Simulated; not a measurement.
The same path of BFH4SSi (8 atoms, charge 0, multiplicity 1) was run 3 times with different band settings.

Method: RKS PBE-D4/6-31G*.

Relaxed end points:

```xyz
8
Properties=species:S:1:pos:R:3
F -1.403 -1.494 0.510
B -0.790 -0.435 1.048
Si 0.235 0.779 -0.234
S 1.723 -0.461 -1.231
H -0.869 -0.308 2.249
H -0.686 1.442 -1.226
H 1.040 1.846 0.442
H 0.842 -1.426 -1.615
```

```xyz
8
Properties=species:S:1:pos:R:3
F -1.614 -1.369 0.494
B -0.977 -0.228 0.852
Si 0.777 0.316 0.107
S 1.613 -0.126 -1.821
H -1.202 0.328 1.902
H -0.962 0.713 -0.114
H 1.105 1.770 0.300
H 1.352 -1.461 -1.776
```

Common settings: optimiser quadratic models (default); start path through a guess of the saddle point; force threshold 0.05 eV/Å; end points relaxed.

| run | movable images | climbing image | spring | iteration limit |
| --- | --- | --- | --- | --- |
| 1 | 7 | yes | 5.0 eV/Å² | 53 |
| 2 | 7 | yes | 50.0 eV/Å² | 60 |
| 3 | 2 | no | 5.0 eV/Å² | 60 |

Q: What does each run give, and how far can it be trusted?

A: Run 1: converged after 12 iterations, highest image 0.500 eV above the first end. A structure lower than the first end lies on the path between it and the top, so the climb from that side starts below the end, which may itself be a saddle point or a shallow side well. A vibrational analysis at the climbing image gives one clearly imaginary mode, 406i cm⁻¹: a first-order saddle point.
Run 2: converged after 16 iterations, highest image 0.499 eV above the first end. Beside the main top the profile has a ripple of under 15 meV (maxima at images 2, 6), which may be a very shallow well or noise. A structure lower than the first end lies on the path between it and the top, so the climb from that side starts below the end, which may itself be a saddle point or a shallow side well. Another band between the same ends (7 images) ends at a top of the same energy, where a vibrational analysis finds 1 clearly imaginary mode.
Run 3: converged after 16 iterations, highest image 0.431 eV above the first end. The highest image is an end point: on this band no image between the ends rises above it. So few images can step over the top or miss a turn of the path.

Wall times: PBE-D4/6-31G* relaxation (2 runs, 8 atoms), 43 to 86 s each; PBE-D4/6-31G* vibrational analysis, 1.8 min; PBE-D4/6-31G* path search (3 runs, 8 atoms), 2 to 6.9 min each. They ran on one thread of Arm Neoverse N1. Launch command: `dft run input.yaml --threads 1 --pin off --max-ram 2048MiB --backend cpu --events-out ev --progress --plain --runs-dir out`. The times give a sense of scale, and aren't a controlled comparison. The hosts were shared with other jobs. The program was a development build.
